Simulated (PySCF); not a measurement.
Isomers of C6H6FNO2.

All values: PBE0/pcSseg-1 (PySCF) at GFN2-xTB geometries, gas phase, one conformer each.

Problem. Rank by dipole moment, lowest first.
A. `[CH3:1]/[CH:2]=[C:3](\[F:4])[C:5](=[O:6])[O:7][CH2:8][C:9]#[N:10]` with C2–C3–C5–O6 2°, C3–C5–O7–C8 179°, C5–O7–C8–C9 -86°
B. `[CH3:1][O:2]/[CH:3]=[C:4](/[C:5]#[N:6])[O:7]/[CH:8]=[CH:9]/[F:10]` with C1–O2–C3–C4 2°, C3–C4–O7–C8 -165°, C4–O7–C8–C9 -177°
C. `[CH3:1][O:2][c:3]1[cH:4][c:5]([F:6])[cH:7][cH:8][n+:9]1[O-:10]` with C1–O2–C3–C4 180°
D. `N#C[C@@H]1OC[C@@]12CO[C@H]2F`

Solution. C (0.90 D), A (3.88 D), B (4.53 D), D (4.94 D).

Problem. Rank by the highest IAO charge on any atom, highest value first.
A. `[CH3:1][O:2][c:3]1[cH:4][c:5]([F:6])[cH:7][cH:8][n+:9]1[O-:10]` with C1–O2–C3–C4 180°
B. `N#C[C@@H]1OC[C@@]12CO[C@H]2F`
C. `[CH3:1]/[CH:2]=[C:3](\[F:4])[C:5](=[O:6])[O:7][CH2:8][C:9]#[N:10]` with C2–C3–C5–O6 2°, C3–C5–O7–C8 179°, C5–O7–C8–C9 -86°
D. `[CH3:1][O:2]/[CH:3]=[C:4](/[C:5]#[N:6])[O:7]/[CH:8]=[CH:9]/[F:10]` with C1–O2–C3–C4 2°, C3–C4–O7–C8 -165°, C4–O7–C8–C9 -177°

Solution. C (+0.495 e), B (+0.361 e), A (+0.298 e), D (+0.190 e).

Problem. Rank by HOMO–LUMO gap, lowest first.
A. `[CH3:1][O:2]/[CH:3]=[C:4](/[C:5]#[N:6])[O:7]/[CH:8]=[CH:9]/[F:10]` with C1–O2–C3–C4 2°, C3–C4–O7–C8 -165°, C4–O7–C8–C9 -177°
B. `[CH3:1]/[CH:2]=[C:3](\[F:4])[C:5](=[O:6])[O:7][CH2:8][C:9]#[N:10]` with C2–C3–C5–O6 2°, C3–C5–O7–C8 179°, C5–O7–C8–C9 -86°
C. `[CH3:1][O:2][c:3]1[cH:4][c:5]([F:6])[cH:7][cH:8][n+:9]1[O-:10]` with C1–O2–C3–C4 180°
D. `[O:1]=[CH:2][NH:3][C@@H:4]1[CH:5]=[CH:6][O:7][CH:8]=[C:9]1[F:10]` with O1–C2–N3–C4 2°, C2–N3–C4–C5 -114°
E. `N#C[C@@H]1OC[C@@]21[C@@H](OC2)F`

Solution. C (4.93 eV), A (5.53 eV), B (6.25 eV), D (6.45 eV), E (8.17 eV).

All values together:

| SMILES | μ (D) | HOMO (eV) | LUMO (eV) | lowest IAO charge (e) | highest IAO charge (e) | lowest Hirshfeld charge (e) | highest Hirshfeld charge (e) |
| --- | --- | --- | --- | --- | --- | --- | --- |
| CO/C=C(/C#N)O/C=C/F | 4.53 | -6.53 | -1.00 | -0.297 (O) | +0.190 (H) | -0.208 (N) | +0.070 (H) |
| C/C=C(\F)C(=O)OCC#N | 3.88 | -7.96 | -1.70 | -0.458 (O) | +0.495 (C) | -0.242 (O) | +0.198 (C) |
| O=CN[C@@H]1C=COC=C1F | 3.89 | -6.82 | -0.36 | -0.481 (O) | +0.308 (C) | -0.281 (O) | +0.134 (C) |
| N#C[C@@H]1OC[C@@]12CO[C@H]2F | 4.94 | -8.52 | -0.36 | -0.402 (O) | +0.361 (C) | -0.202 (N) | +0.128 (C) |
| COc1cc(F)cc[n+]1[O-] | 0.90 | -6.06 | -1.13 | -0.571 (O) | +0.298 (C) | -0.300 (O) | +0.137 (C) |

Conformers: `[CH3:1][O:2]/[CH:3]=[C:4](/[C:5]#[N:6])[O:7]/[CH:8]=[CH:9]/[F:10]` with C1–O2–C3–C4 2°, C3–C4–O7–C8 -165°, C4–O7–C8–C9 -177°; `[CH3:1]/[CH:2]=[C:3](\[F:4])[C:5](=[O:6])[O:7][CH2:8][C:9]#[N:10]` with C2–C3–C5–O6 2°, C3–C5–O7–C8 179°, C5–O7–C8–C9 -86°; `[O:1]=[CH:2][NH:3][C@@H:4]1[CH:5]=[CH:6][O:7][CH:8]=[C:9]1[F:10]` with O1–C2–N3–C4 2°, C2–N3–C4–C5 -114°; `[CH3:1][O:2][c:3]1[cH:4][c:5]([F:6])[cH:7][cH:8][n+:9]1[O-:10]` with C1–O2–C3–C4 180°.

Time and hardware: 5 timed runs behind this (PBE0/pcSseg-1 NMR shielding; inputs of 16 atoms) took 27 to 75 s of wall time each (median 45 s), on one thread of various Arm Neoverse and Intel Xeon processors (where recorded). Some hosts were shared, so the times are rough.
